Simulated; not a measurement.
Question: Species: Rn49+. Configuration: [Kr] 4d1. Method: non-relativistic Kohn-Sham, LDA (Slater exchange, Perdew-Wang correlation), spin-unpolarised, spherical densities, point nucleus; relativity is left out, which matters for an element this heavy; computed with a radial shooting solver on a logarithmic mesh with Libxc functionals. Some entries of the table are withheld. Estimate them.

orbital,occ.,eigenvalue (eV),<r> (bohr),r(max) (bohr)
1s,2,-89716.84,(1),0.01169
2s,2,-17376.92,0.07378,0.06332
2p,6,-16863.74,0.06226,0.04903
3s,2,-6021.314,0.1819,0.1706
3p,6,-5782.042,0.1726,0.1600
3d,10,-5342.825,(2),0.1248
4s,2,(3),0.3553,0.3524
4p,6,-2798.535,(4),(5)
4d,1,-2607.981,0.3365,0.3284

Answer: 
(1) 1s <r> (bohr): 0.01760
(2) 3d <r> (bohr): 0.1497
(3) 4s eigenvalue (eV): -2906.259
(4) 4p <r> (bohr): 0.3505
(5) 4p r(max) (bohr): 0.3468

The calculation behind this took 0.07 s on one thread (processor not recorded).
